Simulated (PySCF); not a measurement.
# Input and output

[Pb(CH3)3]+ (singlet). PySCF 2.14.0, RKS PBE0, Pb def2-SVP with ECP60, C def2-SVP, H def2-SVP; non-relativistic Hamiltonian with scalar-relativistic core potentials where named; density fitting; no spin-orbit coupling. Purpose: singlet excitations, Tamm-Dancoff PBE0.

```python
mol = gto.M(atom='''
Pb     0.60709     0.00000    -0.01188
C     -0.49761     0.00000     1.94800
H     -1.58368     0.00000     1.74593
H     -0.18131    -0.90726     2.49899
H     -0.18131     0.90726     2.49899
C     -0.51360     0.00000    -1.96161
H     -1.59724     0.00000    -1.75109
H     -0.20101     0.90739    -2.51451
H     -0.20101    -0.90739    -2.51451
C      2.85760     0.00000     0.00148
H      3.22383     0.00000    -1.04039
H      3.17755     0.90733     0.55026
H      3.17755    -0.90733     0.55026''',
    basis={'Pb': 'def2-SVP', 'C': 'def2-SVP', 'H': 'def2-SVP'},
    ecp={'Pb': 'def2-SVP'},
    charge=1, spin=0)
mf = dft.RKS(mol, xc='PBE0')
mf.grids.atom_grid = (50, 194)
mf = mf.density_fit()  # fitting sets: Pb def2-universal-JKFIT, C def2-universal-JKFIT, H def2-universal-JKFIT
mf.conv_tol = 1e-08; mf.max_cycle = 55
mf.kernel(dm0)  # dm0: converged density of the relaxed state
td = mf.TDA(); td.nstates = 8; td.kernel()
```

Run from Python with OMP_NUM_THREADS=2; the lines above give its settings. Where DIIS fails, smearing, a level shift and second-order steps follow.
It took 53 s on 2 threads of AMD EPYC 7R43 64-Core Processor (Zen 3) (shared host), from an already converged density.

Where do the frontier levels lie, over both spins?

HOMO -12.89 eV, LUMO -7.31 eV. 

What are the Mulliken charges and spins?


```json
{"atom": "Pb1", "charge (e)": "0.806", "spin (e)": "0.000"}
{"atom": "C2", "charge (e)": "-0.364", "spin (e)": "0.000"}
{"atom": "H3", "charge (e)": "0.142", "spin (e)": "0.000"}
{"atom": "H4", "charge (e)": "0.143", "spin (e)": "0.000"}
{"atom": "H5", "charge (e)": "0.143", "spin (e)": "0.000"}
{"atom": "C6", "charge (e)": "-0.362", "spin (e)": "0.000"}
{"atom": "H7", "charge (e)": "0.142", "spin (e)": "0.000"}
{"atom": "H8", "charge (e)": "0.144", "spin (e)": "0.000"}
{"atom": "H9", "charge (e)": "0.144", "spin (e)": "0.000"}
{"atom": "C10", "charge (e)": "-0.366", "spin (e)": "0.000"}
{"atom": "H11", "charge (e)": "0.143", "spin (e)": "0.000"}
{"atom": "H12", "charge (e)": "0.143", "spin (e)": "0.000"}
{"atom": "H13", "charge (e)": "0.143", "spin (e)": "0.000"}
```

Which singlet excitations follow (Tamm-Dancoff, 8 states)?


| state | eV | oscillator strength |
| --- | --- | --- |
| 1 | 4.16 | 0.0000 |
| 2 | 4.17 | 0.0000 |
| 3 | 6.60 | 0.3358 |
| 4 | 6.61 | 0.3395 |
| 5 | 7.43 | 0.0002 |
| 6 | 7.61 | 0.0011 |
| 7 | 7.64 | 0.0010 |
| 8 | 7.70 | 0.1877 |
Functionals without range separation put charge-transfer states too low; the basis has no diffuse functions.

The geometry was relaxed with PBE (Pb def2-SVP with ECP60, C def2-SVP, H def2-SVP).
